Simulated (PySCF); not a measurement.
Results of a calculation; reference values are marked as such.
SiGe2H6Cl

SiGe2H6Cl is a small molecule (built as: Si site whose three back bonds go to GeH3, GeH3, Cl), neutral, doublet. The structure, one conformer, was relaxed in the gas phase by PBE0-D3(BJ)/def2-SVP. No frequency run checks that it is a minimum.

SMILES: Cl[Si]([GeH3])[GeH3]

```csv
atom,x (Å),y (Å),z (Å)
Si1,0.538,-0.453,0.809
Ge2,-1.371,-1.505,-0.163
Ge3,0.941,1.807,0.156
Cl4,2.218,-1.573,0.252
H5,-1.263,-1.512,-1.701
H6,-1.466,-2.956,0.340
H7,-2.639,-0.736,0.252
H8,1.140,1.903,-1.370
H9,-0.264,2.674,0.565
H10,2.206,2.326,0.860
```

EPR values by unrestricted B3LYP, IGLO-III on Cl Si, def2-TZVP-core on Ge, pcH-1 on H (-core: s and p functions uncontracted, three tight s functions added).

Q: Predict g and the largest hyperfine couplings. Where does the spin sit?

A: g = 2.0015, 2.0097, 2.0118. The spin sits on Si1 (81 %, bonded to 1 Cl + 2 Ge) by Mulliken populations.
```csv
atom,isotope,isotropic (MHz),"dipolar, principal values (MHz)"
Si1,29Si,-475.8,"-151.0, 74.9, 76.1"
H5,1H,71.7,"-1.8, -0.5, 2.2"
H8,1H,71.4,"-1.8, -0.5, 2.3"
Cl4,35Cl,10.0,"-18.4, -16.4, 34.8"
Ge3,73Ge,-19.2,"-5.2, 2.1, 3.1"
Ge2,73Ge,-19.2,"-5.2, 2.1, 3.1"
```

Q: How do the isotropic couplings move with BHandHLYP?

A: Si1 -475.8 to -511.1 MHz, H5 71.7 to 69.8 MHz, H8 71.4 to 69.5 MHz, Cl4 10.0 to 13.4 MHz.

Hyperfine couplings lack scalar relativity, which matters from Cu on.

Timing: of two timed runs behind this (inputs of 10 atoms), the shorter took 5.4 min of wall time and the longer 5.6 min, on one thread of Arm Neoverse V1. The hosts were shared with other jobs.
